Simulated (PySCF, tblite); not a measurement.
Structures optimised with GFN2-xTB, isolated species. One conformer each, none proved a minimum here. Atom numbers follow the mapped SMILES.

Task: Rank these C–N bonds from shortest to longest.
A. C8–N9 in `[CH2:1]=[N:2][c:3]1[cH:4][cH:5][cH:6][cH:7][c:8]1[NH2:9]` with C1–N2–C3–C4 -34°
B. N7–C8 in `[CH:1]#[C:2][Si@@:3]([F:4])([CH2:5][SiH3:6])[N:7]=[CH2:8]` with C2–Si3–C5–Si6 -63°, C2–Si3–N7–C8 117°
C. C7–N8 in `[CH:1]#[C:2][C@@H:3]([C:4]#[N:5])[CH:6]1[CH2:7][NH:8][CH2:9]1` with C2–C3–C6–C7 168°, C3–C6–C7–N8 -98°, C6–C7–N8–C9 -16°, C7–N8–C9–C6 16°, C3–C6–C9–N8 99°

Result: B (1.248 Å), A (1.373 Å), C (1.465 Å).

- 1.248 Å: drawn double, C=N nitrogen to C=N carbon
- 1.373 Å: drawn single, aromatic carbon bearing nitrogen to aniline-type nitrogen
- 1.465 Å: drawn single, sp3 carbon bound to nitrogen to secondary amine nitrogen, in a 4-membered ring

Task: Order the C–Si distances, shortest first.
A. C4–Si7 in `[CH3:1][C:2]#[C:3][C@@H:4]([CH2:5][CH3:6])[Si@@H:7]([CH3:8])[PH2:9]` with C3–C4–C5–C6 -61°, C3–C4–Si7–C8 176°, C4–Si7–P9–H 54° and 147°
B. C7–Si8 in `[CH:1]#[C:2][CH2:3][C:4]([CH3:5])([CH3:6])[CH2:7][SiH2:8][PH2:9]` with C2–C3–C4–C5 -64°, C3–C4–C7–Si8 58°, C4–C7–Si8–P9 180°, C7–Si8–P9–H -77° and -170°
C. C2–Si3 in `[CH2:1]=[C:2]1[Si@@H:3]([OH:4])[C@@H:5]([SiH3:6])[S:7][CH2:8][S@:9]1=[O:10]` with C2–Si3–O4–H 12°, C1–C2–Si3–O4 143°, C2–Si3–C5–Si6 -139°, Si3–C5–S7–C8 -49°, C5–S7–C8–S9 77°
D. C2–Si3 in `[CH:1]#[C:2][Si@@:3]([F:4])([CH2:5][SiH3:6])[N:7]=[CH2:8]` with C2–Si3–C5–Si6 -63°, C2–Si3–N7–C8 117°

Result: D (1.846 Å), C (1.894 Å), B (1.904 Å), A (1.927 Å).

- 1.846 Å: drawn single, alkyne carbon to fluorine-bound silicon
- 1.894 Å: drawn single, fully substituted alkene carbon to oxygen-bound silicon, in a 6-membered ring
- 1.904 Å: drawn single, sp3 carbon bound to silicon to SiH2 silicon
- 1.927 Å: drawn single, sp3 carbon bound to silicon to SiH silicon

Task: Order these C–Si–C angles, narrowest first.
A. C4–Si7–C8 in `[CH3:1][C:2]#[C:3][C@@H:4]([CH2:5][CH3:6])[Si@@H:7]([CH3:8])[PH2:9]` with C3–C4–C5–C6 -61°, C3–C4–Si7–C8 176°, C4–Si7–P9–H 54° and 147°
B. C2–Si3–C5 in `[CH2:1]=[C:2]1[Si@@H:3]([OH:4])[C@@H:5]([SiH3:6])[S:7][CH2:8][S@:9]1=[O:10]` with C2–Si3–O4–H 12°, C1–C2–Si3–O4 143°, C2–Si3–C5–Si6 -139°, Si3–C5–S7–C8 -49°, C5–S7–C8–S9 77°
C. C2–Si3–C5 in `[CH:1]#[C:2][Si@@:3]([F:4])([CH2:5][SiH3:6])[N:7]=[CH2:8]` with C2–Si3–C5–Si6 -63°, C2–Si3–N7–C8 117°

Result: B (102.0°), A (110.7°), C (114.7°).

All values are computed, not measured.
